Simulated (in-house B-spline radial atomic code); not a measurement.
Ionisation energies with and without relativity, with size and susceptibility from the Dirac run. Dirac energy differences include first-order Breit, QED and recoil terms. NIST's values go from ground level to ground level; the uncertainty of those that are theory runs from under 0.1 % in few-electron ions to several per cent in heavy many-electron ones. Computed with a radial B-spline atomic code at the basis-set limit: non-relativistic Hartree-Fock and Dirac-Hartree-Fock, averages of the configuration (point nuclei without relativity, finite nuclei with it).

For ions that NIST doesn't list, the configuration is carried over from the isoelectronic series.

Some pairs differ by more than the removed electron.

```csv
ion,configuration,configuration after,ionisation non-relativistic (eV),ionisation Dirac Breit and QED (eV),tabulated value (eV),tabulated kind,radius at density 0.001 (bohr),diamagnetic susceptibility (10⁻⁶ cm³/mol)
Ni,[Ar] 3d8 4s2,[Ar] 3d9,6.115,6.618,7.639878,measured,4.435,-29.496
Zr,[Kr] 4d2 5s2,[Kr] 4d2 5s1,5.440,5.600,6.634126,measured,5.153,-54.626
Sm,[Xe] 4f6 6s2,[Xe] 4f6 6s1,4.451,4.682,5.643722,measured,5.372,-71.359
Ac,[Rn] 6d1 7s2,[Rn] 7s2,6.057,4.277,5.380235,measured,5.625,-92.229
Th,[Rn] 6d2 7s2,[Rn] 6d1 7s2,-,5.182,6.3067,measured,5.546,-90.695
Es,[Rn] 5f11 7s2,[Rn] 5f11 7s1,4.382,5.260,6.3684,measured,5.162,-74.216
Cn,[Rn] 5f14 6d10 7s2,[Rn] 5f14 6d10 7s1,6.240,11.573,-,-,4.299,-61.767
Ts,[Rn] 5f14 6d10 7s2 7p5,[Rn] 5f14 6d10 7s2 7p4,9.054,10.089,-,-,4.912,-78.082
Og,[Rn] 5f14 6d10 7s2 7p6,[Rn] 5f14 6d10 7s2 7p5,10.155,11.470,-,-,4.864,-78.268
```

Cost: 35 timed runs behind this took 0.05 to 3.8 s of wall time each (median 1.1 s), on one thread (processor not recorded).
